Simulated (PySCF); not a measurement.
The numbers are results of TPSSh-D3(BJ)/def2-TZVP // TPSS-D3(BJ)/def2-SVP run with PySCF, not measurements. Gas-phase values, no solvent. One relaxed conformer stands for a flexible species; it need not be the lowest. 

Reference species: [Ta(OH)5] (neutral, multiplicity 1).

```
Property                                                         Value
------------------------------------------------------------  --------
coordination number                                                  5
mean distance from the central atom to its bonded neighbours   1.938 Å
LUMO                                                          -1.35 eV
```

After one change: the coordination number is nearly the same; the mean distance from the central atom to its bonded neighbours rises by 0.095 Å; the LUMO increases by 0.34 eV.

**Question.** Which change was made? The new species is one of these.
A. [Ta(OH)2(CH3)3]
B. [Ta(OH)(CH3)4]
C. [Ta(OH)3(CH3)2]

**Answer.** C, [Ta(OH)3(CH3)2]
